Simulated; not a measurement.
The numbers below are computed, except where a source is named.
Tc V, 39 electrons, occupied as [Ar] 3d10 4s1.5 4p6 4d3 4f0.5 (fractional occupations, a model configuration).

Level of theory: Dirac Kohn-Sham, PBE, spin-unpolarised, spherical densities, point nucleus; open shells fill j = l - 1/2 first (a radial shooting solver on a logarithmic mesh with Libxc functionals).

Energy parts (hartree):
| part | energy |
|---|---|
| total | -4280.97887 |
| kinetic | 4447.17212 |
| electron-nucleus | -10271.52626 |
| Hartree | 1670.16132 |
| exchange-correlation | -126.78605 |

Orbitals (lengths in bohr, moments of r in powers of bohr; r(max) is where P^2 peaks):
[
 {"orbital": "1s1/2", "occ.": "2", "eigenvalue (hartree)": "-768.5047", "r(max)": "0.02228", "<1/r>": "44.71", "<r^2>": "0.001586", "<r>": "0.03428", "small-component weight": "2.46e-02"},
 {"orbital": "2s1/2", "occ.": "2", "eigenvalue (hartree)": "-111.3084", "r(max)": "0.1263", "<1/r>": "10.20", "<r^2>": "0.02632", "<r>": "0.1492", "small-component weight": "5.07e-03"},
 {"orbital": "2p1/2", "occ.": "2", "eigenvalue (hartree)": "-102.7915", "r(max)": "0.09814", "<1/r>": "10.18", "<r^2>": "0.01983", "<r>": "0.1271", "small-component weight": "5.08e-03"},
 {"orbital": "2p3/2", "occ.": "4", "eigenvalue (hartree)": "-98.44550", "r(max)": "0.1020", "<1/r>": "9.668", "<r^2>": "0.02119", "<r>": "0.1318", "small-component weight": "4.91e-03"},
 {"orbital": "3s1/2", "occ.": "2", "eigenvalue (hartree)": "-20.99026", "r(max)": "0.3724", "<1/r>": "3.510", "<r^2>": "0.1973", "<r>": "0.4149", "small-component weight": "1.37e-03"},
 {"orbital": "3p1/2", "occ.": "2", "eigenvalue (hartree)": "-17.71785", "r(max)": "0.3593", "<1/r>": "3.410", "<r^2>": "0.1945", "<r>": "0.4087", "small-component weight": "1.32e-03"},
 {"orbital": "3p3/2", "occ.": "4", "eigenvalue (hartree)": "-16.99000", "r(max)": "0.3688", "<1/r>": "3.287", "<r^2>": "0.2045", "<r>": "0.4193", "small-component weight": "1.27e-03"},
 {"orbital": "3d3/2", "occ.": "4", "eigenvalue (hartree)": "-11.20471", "r(max)": "0.3097", "<1/r>": "3.105", "<r^2>": "0.1885", "<r>": "0.3964", "small-component weight": "1.16e-03"},
 {"orbital": "3d5/2", "occ.": "6", "eigenvalue (hartree)": "-11.06464", "r(max)": "0.3124", "<1/r>": "3.073", "<r^2>": "0.1917", "<r>": "0.3998", "small-component weight": "1.14e-03"},
 {"orbital": "4s1/2", "occ.": "1.5", "eigenvalue (hartree)": "-4.52317", "r(max)": "0.9424", "<1/r>": "1.323", "<r^2>": "1.215", "<r>": "1.037", "small-component weight": "3.33e-04"},
 {"orbital": "4p1/2", "occ.": "2", "eigenvalue (hartree)": "-3.54198", "r(max)": "0.9939", "<1/r>": "1.215", "<r^2>": "1.412", "<r>": "1.114", "small-component weight": "2.90e-04"},
 {"orbital": "4p3/2", "occ.": "4", "eigenvalue (hartree)": "-3.42536", "r(max)": "1.017", "<1/r>": "1.181", "<r^2>": "1.477", "<r>": "1.140", "small-component weight": "2.79e-04"},
 {"orbital": "4d3/2", "occ.": "3", "eigenvalue (hartree)": "-1.92542", "r(max)": "1.183", "<1/r>": "0.9367", "<r^2>": "2.286", "<r>": "1.402", "small-component weight": "1.87e-04"},
 {"orbital": "4d5/2", "occ.": "0", "eigenvalue (hartree)": "-1.91036", "r(max)": "1.192", "<1/r>": "0.9293", "<r^2>": "2.317", "<r>": "1.412", "small-component weight": "1.85e-04"},
 {"orbital": "4f5/2", "occ.": "0.5", "eigenvalue (hartree)": "-0.72830", "r(max)": "2.364", "<1/r>": "0.4390", "<r^2>": "9.163", "<r>": "2.791", "small-component weight": "4.36e-05"},
 {"orbital": "4f7/2", "occ.": "0", "eigenvalue (hartree)": "-0.72806", "r(max)": "2.366", "<1/r>": "0.4386", "<r^2>": "9.174", "<r>": "2.793", "small-component weight": "4.35e-05"},
 {"orbital": "5s1/2", "occ.": "0", "eigenvalue (hartree)": "-1.45274", "r(max)": "2.239", "<1/r>": "0.5470", "<r^2>": "6.480", "<r>": "2.409", "small-component weight": "8.27e-05"},
 {"orbital": "5p1/2", "occ.": "0", "eigenvalue (hartree)": "-1.19104", "r(max)": "2.503", "<1/r>": "0.4861", "<r^2>": "8.150", "<r>": "2.699", "small-component weight": "6.83e-05"},
 {"orbital": "5p3/2", "occ.": "0", "eigenvalue (hartree)": "-1.16932", "r(max)": "2.552", "<1/r>": "0.4765", "<r^2>": "8.438", "<r>": "2.747", "small-component weight": "6.65e-05"}
]

The highest occupied level is 4f5/2 at -19.818 eV. The configuration is held as typed, so some empty levels lie below it. Summed over all electrons, <r^2> = 25.68 bohr^2, which gives a Langevin (diamagnetic) susceptibility term of -20.3 x 10^-6 cm^3/mol. The density falls to 0.001 e/bohr^3 at r = 3.45 bohr.

Run time: the run behind this took 0.13 s (wall time) on one thread of Arm Neoverse V2. The host was shared with other jobs.
